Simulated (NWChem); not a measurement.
```json
[
 {"": "A", "SMILES": "FB(Cl)Cl", "formula": "BCl2F", "geometry optimised at": "PBE0/def2-SVP"},
 {"": "B", "SMILES": "C=C([SiH3])Cl", "formula": "C2H5ClSi", "geometry optimised at": "PBE-D3(BJ)/def2-SVP"},
 {"": "C", "SMILES": "[F][Be][SeH]", "formula": "BeHSeF", "geometry optimised at": "B3LYP/6-31G* (spherical d)"},
 {"": "D", "SMILES": "[OH][Cr](=[S])(=[S])[Cl]", "formula": "CrHS2OCl", "geometry optimised at": "PBE-D3(BJ)/def2-SVP"}
]
```

Question: Rank by dipole moment, lowest first, as NWChem gives it at KT2/6-31G*. Flexible species stand in one conformer each, which need not be the lowest.

Answer: A (0.07 D), C (0.69 D), B (1.50 D), D (2.04 D)
